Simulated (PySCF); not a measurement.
Species: C6H11OPS.
SMILES with atom numbers: `[CH3:1][O:2][C:3]1=[CH:4][CH2:5][P@@:6]([CH3:7])(=[S:8])[CH2:9]1` (hydrogens: H10, H11, H12 on C1; H13 on C4; H14, H15 on C5; H16, H17, H18 on C7; H19, H20 on C9)

The same species was optimised twice, with GFN2-xTB and with PBE0-D3(BJ)/def2-SVP (PySCF), and the same property calculations (PySCF, gas phase) were run on both structures.

```tsv
coordinate	GFN2-xTB	PBE0-D3(BJ)/def2-SVP	change
C3=C4 (Å)	1.332	1.350	+0.018
O2–C3 (Å)	1.356	1.339	-0.017
P6–C7 (Å)	1.835	1.821	-0.014
P6=S8 (Å)	1.935	1.943	+0.008
C1–O2 (Å)	1.409	1.403	-0.006
P6–C9 (Å)	1.852	1.847	-0.005
C5–P6 (Å)	1.852	1.848	-0.004
C3–C9 (Å)	1.504	1.500	-0.004
C4–C5 (Å)	1.498	1.501	+0.003
O2–C3–C4 (°)	128.8	128.1	-0.7
S8–P6–C9 (°)	118.2	118.9	+0.7
C3–C4–C5 (°)	116.4	115.8	-0.6
C7–P6–S8 (°)	115.4	114.7	-0.7
O2–C3–C9 (°)	114.1	114.7	+0.6
C5–P6–C9 (°)	92.8	93.3	+0.5
C5–P6–C7 (°)	104.4	104.0	-0.4
C7–P6–C9 (°)	103.9	103.6	-0.3
C1–O2–C3–C4 (°)	-2	-1	+1
```

Rotational constants: A = 2764, B = 632.6, C = 624.5 MHz (GFN2-xTB) against A = 2792, B = 634.9, C = 625.8 MHz (PBE0-D3(BJ)/def2-SVP). Point groups within 0.08 Å: C1 and C1.

On the GFN2-xTB structure: HOMO (eV) -6.37 [PBE0/pcSseg-1]; LUMO (eV) 0.38 [PBE0/pcSseg-1]; dipole (D) 5.71 [PBE0/pcSseg-1]; GIAO shielding of C1 (ppm) 130.3 [PBE0/pcSseg-1]; GIAO shielding of O2 (ppm) 216.3 [PBE0/pcSseg-1]; GIAO shielding of C3 (ppm) 21.8 [PBE0/pcSseg-1]; GIAO shielding of C4 (ppm) 92.4 [PBE0/pcSseg-1]; GIAO shielding of C5 (ppm) 143.6 [PBE0/pcSseg-1]; GIAO shielding of P6 (ppm) 278.6 [PBE0/pcSseg-1]; GIAO shielding of C7 (ppm) 163.8 [PBE0/pcSseg-1]; GIAO shielding of S8 (ppm) 718.9 [PBE0/pcSseg-1].

Task: What do these properties become on the PBE0-D3(BJ)/def2-SVP structure?

Result: 
```csv
property,level,on GFN2-xTB,on PBE0-D3(BJ)/def2-SVP,change
HOMO (eV),PBE0/pcSseg-1,-6.37,-6.35,+0.02
LUMO (eV),PBE0/pcSseg-1,0.38,0.28,-0.10
dipole (D),PBE0/pcSseg-1,5.71,5.78,+0.07
"energy, GFN2-xTB geometry as zero (kcal/mol)",PBE0/pcSseg-1,0.0,-0.3,-0.3
GIAO shielding of C1 (ppm),PBE0/pcSseg-1,130.3,129.3,-1.0
GIAO shielding of O2 (ppm),PBE0/pcSseg-1,216.3,213.7,-2.6
GIAO shielding of C3 (ppm),PBE0/pcSseg-1,21.8,19.9,-1.9
GIAO shielding of C4 (ppm),PBE0/pcSseg-1,92.4,90.4,-2.0
GIAO shielding of C5 (ppm),PBE0/pcSseg-1,143.6,143.3,-0.3
GIAO shielding of P6 (ppm),PBE0/pcSseg-1,278.6,277.6,-1.0
GIAO shielding of C7 (ppm),PBE0/pcSseg-1,163.8,162.7,-1.1
GIAO shielding of S8 (ppm),PBE0/pcSseg-1,718.9,715.4,-3.5
```

The heavy atoms differ by 0.017 Å rms after alignment. Among bonds between heavy atoms O2–C3 and C3=C4 change most and about equally (-0.017 to +0.018 Å). Changes are differences of the printed values. Neither structure is proved a minimum here.

Wall times with 20 atoms in the input: PBE0/pcSseg-1 NMR shielding (2 runs), 76 s to 2 min each; PBE0-D3(BJ)/def2-SVP geometry optimisation, 2.2 min. They ran on one thread (processor not recorded). This isn't a like-for-like benchmark.
